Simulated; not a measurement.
Total energies of C5H7BCl2O2, SMILES `CC1=CC(C)=[O+][B-](Cl)(Cl)O1`.

| atom | x (Å) | y (Å) | z (Å) |
| --- | --- | --- | --- |
| C1 | -0.764 | 2.150 | -1.324 |
| C2 | -0.229 | 0.877 | -0.784 |
| C3 | -0.530 | 0.409 | 0.487 |
| C4 | 0.154 | -0.702 | 0.959 |
| C5 | 0.043 | -1.185 | 2.356 |
| O6 | 0.955 | -1.370 | 0.213 |
| B7 | 1.018 | -1.143 | -1.259 |
| Cl8 | -0.158 | -2.308 | -2.056 |
| Cl9 | 2.733 | -1.333 | -1.808 |
| O10 | 0.564 | 0.243 | -1.567 |
| H11 | 0.065 | 2.778 | -1.657 |
| H12 | -1.364 | 2.684 | -0.590 |
| H13 | -1.372 | 1.928 | -2.205 |
| H14 | -1.194 | 0.961 | 1.133 |
| H15 | -0.575 | -0.530 | 2.966 |
| H16 | 1.041 | -1.270 | 2.790 |
| H17 | -0.388 | -2.190 | 2.344 |

Charge 0, multiplicity 1. Geometry: relaxed with PBE0-D4/def2-TZVP. Basis def2-TZVPP.

RPA on PBE orbitals: Hartree–Fock energy of these orbitals -1287.03978 Eh, correlation -2.78767 Eh (frozen core).

```csv
functional,energy without D4 (Eh),D4 term (kJ/mol)
LDA (SPW92),-1284.67831,–
PBE,-1289.94579,-53.3
revPBE,-1290.48494,-162.6
BLYP,-1290.63638,-115.8
r2SCAN,-1290.51784,-14.5
B97M-V,-1290.52283,–
PBE0,-1290.04592,-45.7
B3LYP,-1290.80779,-85.0
r2SCAN0,-1290.46553,-16.9
HSE06 (plane-wave form),-1290.01121,-42.7
CAM-B3LYP,-1290.63027,-46.6
LC-ωPBE,-1290.27770,–
ωB97M-V,-1290.60080,–
PBE-QIDH,-1289.82587,–
```

(1) Give the same for r2SCANh, BHLYP, ωB97X-V, B2PLYP. (Estimate.)

B3LYP takes the VWN-RPA correlation (the form of Gaussian; ORCA's B3LYP/G). HSE06 is the plane-wave form, built on full-range PBE exchange. The double hybrids freeze the cores in their second-order part.

Results:

(1) The calculation gave: 
```
functional  energy without D4 (Eh)  D4 term (kJ/mol)
   r2SCANh             -1290.49600             -15.4
     BHLYP             -1290.56730             -62.8
   ωB97X-V             -1290.53242                 –
    B2PLYP             -1290.21950                 –
```

LC-ωPBE has ω = 0.4 bohr⁻¹.

Wall times of runs on this molecule (17 atoms): wB97X-V/def2-TZVPP single point, 12 s; PBE0-D4/def2-TZVPP single point, 12 s; LC-wPBE/def2-TZVPP single point, 15 s; wB97M-V/def2-TZVPP single point, 15 s; B97M-V/def2-TZVPP single point, 15 s; PBE0-D4/def2-TZVP relaxation, 31 s. They ran on one NVIDIA H100 GPU, with 5 threads of AMD EPYC 7R13. The hosts and some GPUs were shared with other jobs. The program was a development build.
